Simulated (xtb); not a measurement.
The aim was a calculation of C₅H₁₃O₃Si (SMILES CCO[Si](C)([O])OCC), doublet, at a GFN2-xTB geometry, atoms displaced at random by about 0.06 Å a coordinate with xtb with GFN2-xTB.

The xtb input:
```
$ xtb mol.xyz --gfn 2 --chrg 0 --uhf 1 --ohess --alpb methanlo --json

# file mol.xyz
22

C      2.90381762     0.31946442     0.56963552
C      1.73322746     1.19667812     0.94957685
O      0.53866831     0.33116031     0.72154017
Si    -0.04421054    -0.11482628    -0.65490703
C      0.56906087    -2.06209852    -0.24828952
O      0.63112472     0.04742110    -1.92612174
O     -1.52886343    -0.55107390    -0.39287552
C     -2.40300840    -0.13224597     0.58941565
C     -2.70794768     1.41139007     0.64917734
H      3.76941156     0.92120809     0.82282025
H      2.92187107    -0.50956567     1.15082565
H      2.87608517     0.18931612    -0.42797389
H      1.68550888     2.14775866     0.34266192
H      1.78822322     1.36077517     2.00293328
H      1.68517402    -2.23045546    -0.46914911
H      0.39303862    -2.37261907     0.71754703
H     -0.15603291    -2.75368759    -1.11872809
H     -3.52129850    -0.63391003     0.26444895
H     -2.16857845    -0.60287588     1.41876463
H     -2.78045472     1.74615290    -0.33118481
H     -3.35524966     1.69796106     1.35225548
H     -1.55218012     1.84213263     0.92801791
```

Output, abridged:

```
   ID    Z sym.   atoms
    1    6 C      1, 2, 5, 8, 9
    2    8 O      3, 6, 7
    3   14 Si     4
    4    1 H      10-22

           -------------------------------------------------
          |                Calculation Setup                |
           -------------------------------------------------

########################################################################
[ERROR] Program stopped due to fatal error
-2- Could not setup defaults
-1- solv_model_loadInternalParam: solvent: 'methanlo' is not parametrized
########################################################################
```

Task: Find the mistake and give the fix.

Result: The solvent name is misspelt. The program stops before any SCF cycle: `-1- solv_model_loadInternalParam: solvent: 'methanlo' is not parametrized`. Mend: a solvent from the ALPB list, or none as in the mended run.
```diff
-$ xtb mol.xyz --gfn 2 --chrg 0 --uhf 1 --ohess --alpb methanlo --json
+$ xtb mol.xyz --gfn 2 --chrg 0 --uhf 1 --ohess --json
```
The mended run converges to -31.32174 Eh.
